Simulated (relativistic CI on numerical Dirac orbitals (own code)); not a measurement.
Computed by Dirac-Coulomb-Breit CI, KLI orbitals optimised for each configuration, QED by a radiative potential, unscaled Slater integrals (own radial code, finite nucleus).

CI space (outside the closed core [Ar] 3d10): 4s²4p⁶4d¹⁰4f¹², 4s²4p⁶4d¹⁰4f¹¹5s, 4s²4p⁶4d⁹4f¹³, 4s²4p⁶4d¹⁰4f¹⁰5s², 4s²4p⁶4d¹⁰4f¹¹5p, 4s²4p⁶4d¹⁰4f¹⁰5s5p, 4s²4p⁶4d⁸4f¹⁴, 4s²4p⁶4d¹⁰4f¹⁰5p², 4s²4p⁶4d¹⁰4f¹¹5d, 4s²4p⁶4d¹⁰4f¹⁰5s5d, 4s²4p⁵4d¹⁰4f¹³, 4s²4p⁶4d⁹4f¹¹5s², 4s²4p⁶4d⁹4f¹²5s, 4s²4p⁶4d¹⁰4f¹¹5f, 4s²4p⁶4d¹⁰4f¹¹6s, 4s4p⁶4d¹⁰4f¹³, 4s²4p⁶4d⁹4f¹²5p, 4s²4p⁶4d¹⁰4f¹¹6p, 4s²4p⁴4d¹⁰4f¹⁴, 4s²4p⁶4d⁸4f¹³5s, 4s²4p⁶4d¹⁰4f¹¹5g, 4s²4p⁶4d¹⁰4f¹¹6d, 4s²4p⁶4d¹⁰4f¹¹7s, 4s²4p⁵4d⁹4f¹⁴, 4s²4p⁶4d¹⁰4f¹¹6g, 4s²4p⁵4d¹⁰4f¹²5s, 4p⁶4d¹⁰4f¹⁴, 4s4p⁶4d¹⁰4f¹¹5s², 4s4p⁶4d⁹4f¹⁴, 4s4p⁶4d⁹4f¹³5s, 4s4p⁶4d¹⁰4f¹²5s, 4s²4p⁴4d¹⁰4f¹³5s, 4s4p⁵4d¹⁰4f¹⁴, 4s4p⁵4d¹⁰4f¹³5s, 4s4p⁶4d¹⁰4f¹²6s. Levels of other configurations are missing.

At this charge energies of transitions that change n are usually good to better than 1 %, and those within a shell (Δn = 0) to a few per cent. Terms inside the open d or f shell come out 10 to 20 % too wide with unscaled integrals.

Outline of the computed level scheme of Fr XXX. Lowest level of each configuration: 4s²4p⁶4d¹⁰4f¹² ³H6 at 0.000 eV; 4s²4p⁶4d¹⁰4f¹¹5s ⁵I°8 at 122.162 eV.

Some strong electric-dipole decays among the lowest 45 levels: 4s²4p⁶4d¹⁰4f¹¹5s ³D°1 → 4s²4p⁶4d¹⁰4f¹² ¹D2 (2.0e+06 s⁻¹); 4s²4p⁶4d¹⁰4f¹¹5s ³P°2 → 4s²4p⁶4d¹⁰4f¹² ¹D2 (1.5e+06 s⁻¹); 4s²4p⁶4d¹⁰4f¹¹5s ³D°3 → 4s²4p⁶4d¹⁰4f¹² ³F4 (1.1e+06 s⁻¹); 4s²4p⁶4d¹⁰4f¹¹5s ³G°3 → 4s²4p⁶4d¹⁰4f¹² ¹D2 (1.0e+06 s⁻¹); 4s²4p⁶4d¹⁰4f¹¹5s ⁵F°2 → 4s²4p⁶4d¹⁰4f¹² ¹D2 (9.1e+05 s⁻¹); 4s²4p⁶4d¹⁰4f¹¹5s ³H°6 → 4s²4p⁶4d¹⁰4f¹² ³H6 (9.0e+05 s⁻¹); 4s²4p⁶4d¹⁰4f¹¹5s ³G°4 → 4s²4p⁶4d¹⁰4f¹² ³F4 (6.6e+05 s⁻¹); 4s²4p⁶4d¹⁰4f¹¹5s ³G°4 → 4s²4p⁶4d¹⁰4f¹² ³F3 (5.2e+05 s⁻¹).

LS names give the leading component of a level, which can be under half, so a name can repeat, a term be missing and a line seem to break the LS rules.

Time and hardware: the calculation behind this needed 26 s of wall time on one thread (processor not recorded).
